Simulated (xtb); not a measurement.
xtb input (GFN2-xTB):

```bash
xtb mol.xyz --gfn 2 --ohess tight --chrg -1 --uhf 0
```
mol.xyz:
```
3

In     0.70237665     0.13110663     0.26524554
H      0.01537470    -1.86682944    -0.02229910
H     -0.67553276     1.75185533    -0.20291954
```

Output:

```
           -------------------------------------------------
          |                Calculation Setup                |
           -------------------------------------------------

molecular fragmentation (1/2 indicates fragments):
112
# atoms in fragment 1/2:     2     1
 fragment masses (1/2) :      115.83        1.01
CMA distance (Bohr)    :   4.133
constraining FC (au)   :  0.0500

           -------------------------------------------------
          |                 G F N 2 - x T B                 |
           -------------------------------------------------

        Reference                      10.1021/acs.jctc.8b01176
      * Hamiltonian:
        H0-scaling (s, p, d)           1.850000    2.230000    2.230000
        zeta-weighting                 0.500000
      * Dispersion:
        s8                             2.700000
        a1                             0.520000
        a2                             5.000000
        s9                             5.000000
      * Repulsion:
        kExp                           1.500000    1.000000
        rExp                           1.000000
      * Coulomb:
        alpha                          2.000000
        third order                    shell-resolved
        anisotropic                    true
        a3                             3.000000
        a5                             4.000000
        cn-shift                       1.200000
        cn-exp                         4.000000
        max-rad                        5.000000

          ...................................................
          :                      SETUP                      :
          :.................................................:
          :  # basis functions                  12          :
          :  # atomic orbitals                  11          :
          :  # shells                            5          :
          :  # electrons                         6          :
          :  max. iterations                   250          :
          :  Hamiltonian                  GFN2-xTB          :
          :  restarted?                      false          :
          :  GBSA solvation                  false          :
          :  PC potential                    false          :
          :  electronic temp.          300.0000000     K    :
          :  accuracy                    1.0000000          :
          :  -> integral cutoff          0.2500000E+02      :
          :  -> integral neglect         0.1000000E-07      :
          :  -> SCF convergence          0.1000000E-05 Eh   :
          :  -> wf. convergence          0.1000000E-03 e    :
          :  Broyden damping             0.4000000          :
          :  net charge                         -1          :
          :  unpaired electrons                  0          :
          ...................................................

[...]
     1  49 In   1.167 --     3 H    0.584     2 H    0.584
     2   1 H    0.584 --     1 In   0.584
     3   1 H    0.584 --     1 In   0.584
 ---------------------------------------------------------------------------

Topologies differ in total number of bonds
Writing topology from bond orders to xtbtopo.mol

molecular dipole:
                 x           y           z       tot (Debye)
 q only:        1.486       0.313       0.529
   full:        1.527       0.322       0.544       4.200
molecular quadrupole (traceless):
                xx          xy          yy          xz          yz          zz
 q only:        7.179       4.529     -15.206      -0.199       1.200       8.028
  q+dip:        7.260       4.489     -14.869       0.010       1.202       7.609
   full:        7.156       4.922     -17.415      -1.129       1.251      10.258

           -------------------------------------------------
Molecule has the following symmetry elements: (C2) 2*(sigma)
It seems to be the C2v point group
          |                Geometry Summary                 |
           -------------------------------------------------

      molecular mass/u    :      116.8339681
   center of mass at/Å    :        0.8480393       0.1832312       0.3190429
  moments of inertia/u·Å² :        0.3854680E+01   0.7063775E+01   0.1091846E+02
rotational constants/cm⁻¹ :        0.4373289E+01   0.2386490E+01   0.1543958E+01

           -------------------------------------------------
          |               Frequency Printout                |
           -------------------------------------------------
 projected vibrational frequencies (cm⁻¹)
eigval :       -0.00    -0.00     0.00     0.00     0.00     0.00
eigval :      363.71   858.63  1186.68
 reduced masses (amu)
   1:  8.31   2:110.89   3:106.11   4:111.40   5:  6.43   6:  1.11   7:  2.14   8:  2.28
   9:  1.84
 IR intensities (km·mol⁻¹)
   1:289.63   2:  9.41   3: 20.35   4: 10.88   5:407.43   6:394.25   7:651.80   8:******
   9:******
 Raman intensities (Ä⁴*amu⁻¹)
   1:  0.00   2:  0.00   3:  0.00   4:  0.00   5:  0.00   6:  0.00   7:  0.00   8:  0.00
   9:  0.00
 output can be read by thermo (or use thermo option).
 writing <g98.out> molden fake output.
 recommended (thermochemical) frequency scaling factor: 1.0
           -------------------------------------------------
          |             Thermodynamic Functions             |
           -------------------------------------------------

c2v symmetry found (for desy threshold:  0.10E+00) used in thermo

          ...................................................
          :                      SETUP                      :
          :.................................................:
          :  # frequencies                           3      :
          :  # imaginary freq.                       0      :
          :  linear?                             false      :
          :  only rotor calc.                    false      :
          :  symmetry                              c2v      :
          :  rotational number                       2      :
          :  scaling factor                  1.0000000      :
          :  rotor cutoff                   50.0000000 cm⁻¹ :
          :  imag. cutoff                  -20.0000000 cm⁻¹ :
          :.................................................:

    mode    ω/cm⁻¹     T·S(HO)/kcal·mol⁻¹    T·S(FR)/kcal·mol⁻¹   T·S(vib)
   ------------------------------------------------------------------------
   ------------------------------------------------------------------------

   temp. (K)  partition function   enthalpy   heat capacity  entropy
                                   cal/mol     cal/K/mol   cal/K/mol   J/K/mol
 298.15  VIB   1.23                  268.038      2.320      1.315
         ROT   659.                  888.752      2.981     15.878
         INT   812.                 1156.791      5.300     17.193
         TR   0.122E+28             1481.254      4.968     40.164
         TOT                        2638.0446    10.2686    57.3565   239.9798

       T/K    H(0)-H(T)+PV         H(T)/Eh          T*S/Eh         G(T)/Eh
   ------------------------------------------------------------------------
    298.15    0.420399E-02    0.969214E-02    0.272519E-01   -0.175598E-01
   ------------------------------------------------------------------------

         :::::::::::::::::::::::::::::::::::::::::::::::::::::
         ::                  THERMODYNAMIC                  ::
         :::::::::::::::::::::::::::::::::::::::::::::::::::::
         :: total free energy          -2.445053014378 Eh   ::
         ::.................................................::
         :: total energy               -2.427493207533 Eh   ::
         :: zero point energy           0.005488146745 Eh   ::
         :: G(RRHO) w/o ZPVE           -0.023047953589 Eh   ::
         :: G(RRHO) contrib.           -0.017559806845 Eh   ::
         :::::::::::::::::::::::::::::::::::::::::::::::::::::

optimized geometry written to: xtbopt.xyz

           -------------------------------------------------
Note: The following floating-point exceptions are signalling: IEEE_UNDERFLOW_FLAG IEEE_DENORMAL
normal termination of xtb
          | TOTAL ENERGY               -2.427493207533 Eh   |
          | TOTAL ENTHALPY             -2.417801069161 Eh   |
          | TOTAL FREE ENERGY          -2.445053014378 Eh   |
          | GRADIENT NORM               0.000047862631 Eh/α |
          | HOMO-LUMO GAP               4.415894982364 eV   |
           -------------------------------------------------

------------------------------------------------------------------------
------------------------------------------------------------------------
 total:
 SCF:
 ANC optimizer:
 analytical hessian:
```
